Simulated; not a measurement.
C6H3O5STc⁺, that is Tc(SMe)(CO)5 with one electron fewer. The state is a doublet with charge 1. Geometry r2SCAN-D4/def2-SVP, that of the neutral singlet; atoms count from 1.

```xyz
16

Tc    0.5299    0.4857   -0.5426
S    -1.6125   -0.8420   -0.3166
C    -1.6757   -1.4434    1.4037
H    -0.8491   -2.1304    1.6443
H    -2.6192   -2.0024    1.4975
H    -1.6934   -0.6244    2.1407
C     2.1455    1.5335   -0.7677
O     3.1088    2.1554   -0.8876
C    -0.5807    1.7058   -1.6686
O    -1.2467    2.3833   -2.3044
C     1.4224   -0.8720    0.6017
O     1.9083   -1.6765    1.2560
C     0.8368   -0.6889   -2.1261
O     0.9622   -1.3926   -3.0185
C    -0.1056    1.4486    1.0784
O    -0.5311    1.9604    2.0099
```

In the def2 sets Tc takes a core potential; there is no spin–orbit coupling.

Problem. Estimate the Mulliken populations from the PBE0/def2-TZVP orbitals of the program.

Solution. 
```
atom  charge (e)  spin (α − β)  d electrons
 Tc1        0.16          0.11         5.79
  S2        0.19          0.87            –
  C3       -0.39         -0.04            –
  H4        0.20          0.03            –
  H5        0.21          0.00            –
  H6        0.20          0.03            –
  C7        0.08          0.00            –
  O8       -0.02          0.02            –
  C9        0.11          0.00            –
 O10        0.01          0.00            –
 C11        0.08          0.00            –
 O12        0.00          0.00            –
 C13        0.11          0.00            –
 O14        0.01         -0.01            –
 C15        0.08          0.00            –
 O16        0.00          0.00            –
```
Mulliken values depend strongly on the basis.

Problem. Where does the spin sit?

Solution. Summed by element: Tc 0.11, S 0.87, C -0.04, H 0.06, O 0.01, of 1 unpaired in all. Largest on single atoms: S2 0.87, Tc1 0.11, C3 -0.04.

Problem. And the Mayer bond orders between heavy atoms (over 0.3)?

Solution. Tc1–S2 0.92 (2.53 Å); Tc1–C7 1.03 (1.94 Å); Tc1–C9 0.91 (2.00 Å); Tc1–C11 0.93 (1.99 Å); Tc1–C13 0.91 (2.00 Å); Tc1–C15 0.92 (1.99 Å); S2–C3 1.02 (1.82 Å); C7–O8 2.35 (1.15 Å); C9–O10 2.40 (1.14 Å); C11–O12 2.38 (1.15 Å); C13–O14 2.40 (1.14 Å); C15–O16 2.38 (1.14 Å).
